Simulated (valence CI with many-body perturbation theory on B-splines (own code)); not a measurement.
The numbers below are computed, except where a source is named.
## Bk²⁵⁺ in three bases

Method: valence CI with perturbative core correlation (CI+MBPT): four valence electrons over a frozen Dirac-Fock core [Xe] 4f14, a basis of 7 s, 7 p, 8 d, 6 f, 4 g, 1 h functions for each j, with the one-electron correlation potential Σ1 (screened to all orders), the two-electron term Σ2, the three-electron term Σ3, Breit, model QED; selected single and double excitations, second order for the rest, scaled by the run's own slope (own B-spline code, finite nucleus).

No measured spectrum was set against this ion. As an estimate, terms of the open shell hold to 2 to 4 % of their energy, and close levels can change places. Only levels of the ground parity were solved; by the run's estimate the other parity begins above the list, which can be wrong where configurations are misplaced.

The reference run has the lowest level (5d3/2^4) J=0 and an ionisation energy of 701.987 eV. Its largest variational space holds 18312 state functions.

Levels are named by their leading jj configuration (3d3/2^4 stands for four electrons in 3d with j = 3/2), which in mixed levels can hold well under half, so a name can repeat and another be missing. Letters in brackets count levels of one name in rising energy.

Changed runs:
A. basis 6 s, 6 p, 5 d, 5 f, 1 g
B. basis 5 s, 5 p, 4 d, 4 f

Excitation energies of the reference run in cm⁻¹, and shifts in cm⁻¹:

```tsv
Level	Reference	A	B
(5d3/2^3 5d5/2) J=1	103901	-242	-516
(5d3/2^3 5d5/2) J=4	129720	-29	+390
(5d3/2^3 5d5/2) J=2	132372	-131	+286
(5d3/2^3 5d5/2) J=3	139081	-77	+525
(5d3/2^2 5d5/2^2) J=0 [a]	226138	-252	-538
(5d3/2^2 5d5/2^2) J=2 [a]	227420	-241	-55
(5d3/2^2 5d5/2^2) J=4 [a]	233095	-244	-162
(5d3/2^2 5d5/2^2) J=3 [a]	235040	-274	-77
(5d3/2^2 5d5/2^2) J=5	245038	-143	+405
(5d3/2^2 5d5/2^2) J=1	251694	-142	+515
(5d3/2^2 5d5/2^2) J=6	252637	-63	+696
(5d3/2^2 5d5/2^2) J=3 [b]	259197	-81	+919
Ionisation energy (eV)	701.987	-0.069	-0.149
```

Cost: 3 timed runs behind this took 53 to 78 s of wall time each, on one thread of Arm Neoverse V1. The hosts were shared, so the times are rough.
